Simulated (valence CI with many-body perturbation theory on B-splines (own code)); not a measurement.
Forbidden lines of Th25+

Calculated by relativistic CI+MBPT: five valence electrons over a frozen Dirac-Fock core [Kr] 4d10 4f14, a basis of 9 s, 9 p, 8 d, 6 f, 3 g, 1 h functions for each j, with the one-electron correlation potential Σ1, the two-electron term Σ2, the three-electron term Σ3, Breit, model QED; selected CI, second order for the rest (own B-spline code, finite nucleus).

No measured levels were compared; by estimate levels hold to about 250 cm⁻¹ or 0.2 % of their energy and the worst to 1 %, as in measured heavy ions of charge 2 to 7; those with d or f electrons hold less well. The list stops below the first excitations out of the core.

Lines 1 to 12 of 12 in falling wavelength, among levels below 1055000 cm⁻¹, chosen from the decays that carry over 1 % of a level's rate. Wavelengths and rates use the calculated energies, so an error of 2000 cm⁻¹ moves a line at 22.69 nm by 0.45 % and its rate by three times that or more. Electric multipoles are in the length gauge, E1 and E2 with the static RPA response of the core. Weak lines are less certain than strong ones. Lines between different terms over intervals too small for the method are left out, as are lines whose strength nearly cancels.

Levels are named by their leading jj configuration (3d3/2^4 stands for four electrons in 3d with j = 3/2), which in mixed levels can hold well under half, so a name can repeat and another be missing.

| λ vac (nm) | Upper | Lower | Type | A (s⁻¹) | Branch % |
| --- | --- | --- | --- | --- | --- |
| 22.69 | (5s^2 5p1/2 5p3/2^2) J=3/2 | (5s^2 5p1/2^2 5p3/2) J=3/2 | M1 | 1.58e+06 | 97.5 |
| 22.69 | (5s^2 5p1/2 5p3/2^2) J=3/2 | (5s^2 5p1/2^2 5p3/2) J=3/2 | E2 | 4.14e+04 | 2.5 |
| 22.43 | (5s^2 5p3/2^3) J=3/2 | (5s^2 5p1/2 5p3/2^2) J=1/2 | M1 | 4.00e+05 | 11.6 |
| 22.43 | (5s^2 5p3/2^3) J=3/2 | (5s^2 5p1/2 5p3/2^2) J=1/2 | E2 | 5.40e+04 | 1.6 |
| 21.45 | (5s^2 5p1/2 5p3/2^2) J=5/2 | (5s^2 5p1/2^2 5p3/2) J=3/2 | M1 | 2.77e+05 | 62.0 |
| 21.45 | (5s^2 5p1/2 5p3/2^2) J=5/2 | (5s^2 5p1/2^2 5p3/2) J=3/2 | E2 | 1.70e+05 | 37.9 |
| 20.92 | (5s^2 5p3/2^3) J=3/2 | (5s^2 5p1/2 5p3/2^2) J=5/2 | M1 | 4.80e+05 | 13.9 |
| 20.92 | (5s^2 5p3/2^3) J=3/2 | (5s^2 5p1/2 5p3/2^2) J=5/2 | E2 | 3.17e+05 | 9.2 |
| 20.07 | (5s^2 5p1/2 5p3/2^2) J=1/2 | (5s^2 5p1/2^2 5p3/2) J=3/2 | M1 | 1.00e+06 | 85.9 |
| 20.07 | (5s^2 5p1/2 5p3/2^2) J=1/2 | (5s^2 5p1/2^2 5p3/2) J=3/2 | E2 | 1.64e+05 | 14.1 |
| 19.86 | (5s^2 5p3/2^3) J=3/2 | (5s^2 5p1/2 5p3/2^2) J=3/2 | M1 | 2.02e+06 | 58.6 |
| 19.86 | (5s^2 5p3/2^3) J=3/2 | (5s^2 5p1/2 5p3/2^2) J=3/2 | E2 | 7.11e+04 | 2.1 |

The calculation behind this took 2 min of wall time on one thread of Arm Neoverse V2. The host was shared with other jobs.
